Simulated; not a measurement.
Ideal-gas functions of BrH₅SSi₂, SMILES `[SiH3][SiH](S)Br` at 800 K and 1 bar, from a frequency run at PBE0-D4/def2-TZVP.

Molar mass 173.18 g/mol, point group C1 (symmetry number 1), electronic degeneracy 1, moments of inertia 238.604, 396.408, 594.512 u Å². Harmonic wavenumbers (cm⁻¹, unscaled): 77, 94, 121, 150, 203, 354, 455, 484, 502, 551, 693, 759, 782, 874, 932, 933, 2222, 2229, 2238, 2243, 2704.

Use S(trans) = R[1.5 ln M + 2.5 ln T − 1.1517]; rotational temperatures θ = 24.2544 K / I; S(rot) = R[ln(√π/σ · √(T³/θAθBθC)) + 1.5]; for each mode x = 1.438777 ν̃/T, S = R[x/(eˣ − 1) − ln(1 − e⁻ˣ)] and H = RT x/(eˣ − 1); 1 cm⁻¹ = 0.0119627 kJ/mol; R = 8.31446 J/(mol·K).

Task: By hand: the entropy, in J/(mol·K).

Result: Translation 193.7. Rotation: θ = 0.1017, 0.0612, 0.0408 K, giving 135.0. Vibration, mode by mode: 24.76, 23.10, 21.01, 19.23, 16.74, 12.21, 10.21, 9.73, 9.44, 8.72, 7.00, 6.34, 6.13, 5.36, 4.93, 4.92, 0.78, 0.77, 0.76, 0.75, 0.38, in all 193.3. Electronic 0.0. Sum 522.0 J/(mol·K).

Task: By hand: H − E and G − E in kJ/mol, counted from the electronic energy.

Result: Zero-point energy ½ × 19600 × 0.0119627 = 117.2; thermal vibration 70.4; translation, rotation and pV give 4 RT = 26.6. H − E = 214.2 kJ/mol, and G − E = 214.2 − 800 × 522.0/1000 = -203.4 kJ/mol.

Vibration gives 37 % of the entropy, 68.9 J/(mol·K) of it from the modes under 150 cm⁻¹: soft modes count most, and the harmonic formula is weakest for them. The sum counts one conformer and one mirror image; others add a mixing term.

Wall-clock times of runs on this molecule (9 atoms): PBE0-D4/def2-TZVP relaxation, 33 s; PBE0-D4/def2-TZVP vibrational analysis, 2.7 min. They ran on 4 threads of Arm Neoverse V1. The hosts were shared, and the program was a development build.
